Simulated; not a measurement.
Species: No XXVII. Configuration: [Xe] 4f14 5d7.75 6p0.25 (fractional occupations, a model configuration). Method: Dirac Kohn-Sham, exchange-only LDA, spin-unpolarised, spherical densities, finite nucleus; open shells fill j = l - 1/2 first; Fermi nuclear charge, rms radius 5.9 fm (estimated from 0.836 A^(1/3) + 0.57 fm); computed with a radial shooting solver on a logarithmic mesh with Libxc functionals.

Radial electron density D(r) = 4 pi r^2 rho(r):

r (bohr),D(r) (e/bohr)
0.000863,34.48
0.001133,47.27
0.001499,64.10
0.001983,84.70
0.002624,108.3
0.003472,132.7
0.004593,154.0
0.006029,167.0
0.007978,168.4
0.01056,158.6
0.01397,147.2
0.01848,150.1
0.02445,174.1
0.03209,199.2
0.04246,195.9
0.05618,170.1
0.07434,173.7
0.09836,200.2
0.1301,172.8
0.1708,130.7
0.226,146.3
0.2991,130.2
0.3957,69.75
0.5236,47.81
0.6872,31.83
0.9093,9.329
1.203,1.045
1.592,0.04705
2.106,0.0006533

D(r) has 4 maxima, at r = 0.00713, 0.0359, 0.102, 0.247 bohr, and minima at 0.0155, 0.0633, 0.178 bohr, inside which lie 2.13, 10.75, 30.12 electrons.

Time and hardware: the run behind this took 0.17 s of wall time on one thread (processor not recorded).
